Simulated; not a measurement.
A nudged elastic band was laid between two geometries of BCl2HO + H4Si (10 atoms, charge 0, multiplicity 1).

Method: RKS BLYP-D4/6-31G* in the program.

```json
{"movable images": "5", "climbing image": "yes", "spring": "5.0 eV/Å²", "optimiser": "quadratic models (default)", "start path": "through a guess of the saddle point", "force threshold": "0.05 eV/Å", "iteration limit": "60", "end points": "relaxed"}
```

Image 0:

```xyz
10
Properties=species:S:1:pos:R:3
B -0.143 -0.729 0.002
O -0.214 -1.302 1.228
H -1.105 -1.209 1.627
Cl 1.401 -0.785 -0.865
Cl -1.563 0.063 -0.751
Si 0.641 2.891 1.148
H 1.883 3.486 1.729
H 0.793 2.744 -0.330
H -0.526 3.777 1.450
H 0.406 1.549 1.765
```

Image 6:

```xyz
10
Properties=species:S:1:pos:R:3
B 0.108 0.449 0.005
O -0.177 -0.425 1.550
H -0.951 -0.013 2.003
Cl 1.589 -0.442 -0.608
Cl -1.472 0.105 -0.861
Si 0.409 2.389 0.562
H 1.570 2.497 1.514
H 0.675 3.289 -0.602
H -0.785 2.925 1.306
H 0.607 -0.289 2.134
```

(1) What changes between the two ends?

(2) Give the energies along the band, and the barrier.

(3) What is the geometry of the highest image?

Answers

(1) Bonds broken: Si6–H10. Bonds formed: B1–Si6, O2–H10. BCl2HO + H4Si becomes BCl2H5OSi.

(2) The run converged. The highest image is number 3 of 0 to 6, 2.42 eV above the first end and 1.03 eV above the last; the last end lies 1.38 eV above the first. Neighbouring images differ by up to 1.8 eV, so the band resolves the path poorly. A vibrational analysis at the climbing image gives one clearly imaginary mode, 1270i cm⁻¹: a first-order saddle point. The orbitals stay closed-shell, which can raise the energy where a bond breaks towards radicals; this wasn't checked here.

```csv
image,path coordinate (Å),energy (eV),Si6–H10 (Å),B1–Si6 (Å),O2–H10 (Å)
0,0.00,0.00,1.50,3.88,2.97
1,0.84,0.07,1.49,3.48,2.48
2,1.69,0.62,1.50,2.89,2.00
3,2.53,2.42,1.90,2.26,1.26
4,3.25,1.57,2.50,2.07,0.99
5,3.96,1.40,2.93,2.04,0.99
6,4.68,1.38,3.11,2.04,0.99
```

(3) 
```xyz
10
Properties=species:S:1:pos:R:3
B 0.111 0.212 0.228
O -0.091 -0.539 1.610
H -1.061 -0.689 1.722
Cl 1.616 -0.363 -0.597
Cl -1.453 0.233 -0.733
Si 0.520 2.364 0.782
H 1.809 2.588 1.505
H 0.625 2.876 -0.614
H -0.584 3.095 1.486
H 0.082 0.707 1.613
```

Time of the run: 4.2 min on 2 threads of Arm Neoverse N1, with other jobs on the host, peak memory 0.14 GiB.
